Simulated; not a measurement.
Reactions of CH$_{6}$BNOSe (`NCB(O)[SeH]`).

Calculated with an electronic-structure code (gas phase, PBE0-D4/def2-TZVP geometries, no zero-point term in ΔE). CCSD(T)/CBS adds triple-zeta CCSD(T) − MP2 to the extrapolated MP2 energy (def2 sets, frozen cores). This one scheme is used for every species. Functionals use def2-TZVPP. B3LYP here is the variant with VWN-RPA as its local correlation; programs differ in this. For Ge, Se outer-core shells are correlated without core-valence functions, which leaves a few kJ/mol of doubt a bond. Scalar relativity is left out up to krypton. Each species was taken in one conformer, which may not be the lowest.

| reaction | B2PLYP (kJ/mol) | B3LYP-D4 (kJ/mol) | ωB97X-V (kJ/mol) |
| --- | --- | --- | --- |
| `NCB(O)[SeH]` + H₂O → `NCB(O)O` + H₂Se | -96 | -93 | -96 |
| `NCB(O)[SeH]` + `C=C` → `C=CB(O)[SeH]` + CH₃NH₂ | -21 | -21 | -19 |
| `NCB(O)[SeH]` + `CC[SiH3]` → `[SiH3]CC[SeH]` + `NCBO` | 85 | 86 | 84 |
| `NCB(O)[SeH]` + H₂ → `NCBO` + H₂Se | 18 | 22 | 18 |
| `NCB(O)[SeH]` + CH₄ → `CB(O)[SeH]` + CH₃NH₂ | -7 | -4 | -8 |
| `NCB(O)[SeH]` + H₂ → `CB(O)[SeH]` + NH₃ | -121 | -115 | -116 |
| `NCB(O)[SeH]` + NH₃ → `NB(O)[SeH]` + CH₃NH₂ | -100 | -98 | -98 |
| `NCB(O)[SeH]` + `[Cl][GeH3]` → `[Cl][GeH2][SeH]` + `NCBO` | -14 | -14 | -14 |
| `NCB(O)[SeH]` + HCl → `NCB(O)Cl` + H₂Se | -34 | -33 | -37 |
| `NCB(O)[SeH]` → `B[Se]C(N)O` | 202 | 199 | 199 |

(1) Give the CCSD(T)/CBS values in the same order. (Estimate.)

Largest T1 diagnostic: 0.013, for `B[Se]C(N)O`.

Results:

(1) The program gave: -85, -20, 86, 25, -7, -119, -94, -12, -30, 200 kJ/mol.

Wall times of runs on species here (2 to 12 atoms): PBE0-D4/def2-TZVPP single point (20 runs), 0.05 to 3.8 s each on 2 to 4 threads; CCSD(T)/def2-TZVPP single point (20 runs), 0.1 s to 5.6 min each on 2 to 4 threads, plus one NVIDIA H100 GPU for 2 of the runs. They ran on various AMD EPYC, Arm Neoverse and Intel Xeon processors (where recorded). Some hosts and some GPUs were shared with other jobs. The program was a development build.
